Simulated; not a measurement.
Starting geometry of a relaxation: [HOSn]+ (intended: SMILES [OH+]=[Sn]), every atom displaced at random, sigma 0.10 A.

```xyz
3

O     -0.4305     0.0320    -0.1093
Sn     1.6610     0.0621    -0.0110
H     -1.2305    -0.0941     0.1203
```
Charge +1, spin multiplicity 1.

Problem. Where does a relaxation with frozen-core CCSD(T)/def2-TZVP with def2 ECPs, restricted take it?

Solution. After 17 energy evaluations the energy has fallen by 106.3 kJ/mol and the intended bonds are there. The end point (C∞v): minimum.

Final geometry:
```xyz
3

O     -0.2986    -0.0148     0.0104
Sn     1.5597     0.0790    -0.0586
H     -1.2611    -0.0642     0.0482
```

Frozen orbitals beyond the core potentials: 5. Bonds are judged by distance (1.2 times the sum of covalent radii, 1.32 for bridging hydrogen, 1.5 where pieces are held stiffly; atoms across a flat four-ring of two O, N, S or halogen bridges, and doubly bridged s-block atoms, are not joined).
